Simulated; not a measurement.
Reactions of ClFGaH5N2Si (`N[SiH](N)[Ga]([F])[Cl]`).

Calculated with an electronic-structure code (gas phase, PBE0-D4/def2-TZVP geometries, no zero-point term in ΔE). CCSD(T)/CBS adds triple-zeta CCSD(T) − MP2 to the extrapolated MP2 energy (def2 sets, frozen cores). This one scheme is used for every species, atoms too. DFT in def2-TZVPP. Open shells (•) are unrestricted, without spin–orbit coupling. Spin–orbit coupling would lower the free atoms: a little for Cl, F, Si; clearly for Ga. For Ga outer-core shells are correlated without core-valence functions, so the limit isn't a true one: a few kJ/mol of doubt a bond, and 10 to 20 or more in all where bonds break to atoms. Scalar relativity is left out up to krypton. Each species was taken in one conformer, which may not be the lowest.

| reaction | CCSD(T)/CBS(def2) (kJ/mol) |
| --- | --- |
| `N[SiH](N)[Ga]([F])[Cl]` + H₂O → `[OH][Ga]([F])[Cl]` + `N[SiH2]N` | -14 |
| `N[SiH](N)[Ga]([F])[Cl]` + NH₃ → `[NH2][Ga]([F])[Cl]` + `N[SiH2]N` | -9 |
| `N[SiH](N)[Ga]([F])[Cl]` + H–F → `N[SiH](N)F` + `[F][GaH][Cl]` | -136 |
| `N[SiH](N)[Ga]([F])[Cl]` + CH₃NH₂ → `[NH2][Ga]([F])[Cl]` + `C[SiH](N)N` | ? |
| `N[SiH](N)[Ga]([F])[Cl]` + `COC(C)(C)C` → `CO[SiH](N)N` + `C[C](C)(C)[Ga]([F])[Cl]` | -135 |
| `N[SiH](N)[Ga]([F])[Cl]` → Cl• + F• + Ga• + 5 H• + 2 N• + Si• | ? |
| `N[SiH](N)[Ga]([F])[Cl]` + `NO` → `N[SiH](N)N` + `[OH][Ga]([F])[Cl]` | -325 |
| `N[SiH](N)[Ga]([F])[Cl]` + `CB[SiH3]` → `[F][Ga]([SiH3])[Cl]` + `CB[SiH](N)N` | ? |
| `N[SiH](N)[Ga]([F])[Cl]` → `[NH2][Ga]([F])[Cl]` + `N[SiH]` | 208 |
| `N[SiH](N)[Ga]([F])[Cl]` + `NCS` → `NC[SiH](N)N` + `[F][Ga]([SH])[Cl]` | -93 |

Fill in the missing values. (Best estimate.)

The program gave: `N[SiH](N)[Ga]([F])[Cl]` + CH₃NH₂ → `[NH2][Ga]([F])[Cl]` + `C[SiH](N)N`: -100.0 kJ/mol; `N[SiH](N)[Ga]([F])[Cl]` → Cl• + F• + Ga• + 5 H• + 2 N• + Si•: +3700.7 kJ/mol; `N[SiH](N)[Ga]([F])[Cl]` + `CB[SiH3]` → `[F][Ga]([SiH3])[Cl]` + `CB[SiH](N)N`: +11.5 kJ/mol.

Largest T1 diagnostic: 0.015, for `N[SiH]`.

Wall-clock times of runs on species here (2 to 18 atoms): PBE0-D4/def2-TZVPP single point (23 runs), 0.15 to 15 s each on 2 to 4 threads, plus one NVIDIA H100 GPU for 4 of the runs; PBE0-D4/def2-TZVP vibrational analysis (21 runs), 0.8 s to 9.6 min each on 2 to 4 threads, plus one NVIDIA H100 GPU for 2 of the runs. They ran on various AMD EPYC and Arm Neoverse processors (where recorded). Some hosts and some GPUs were shared with other jobs. The program was a development build.
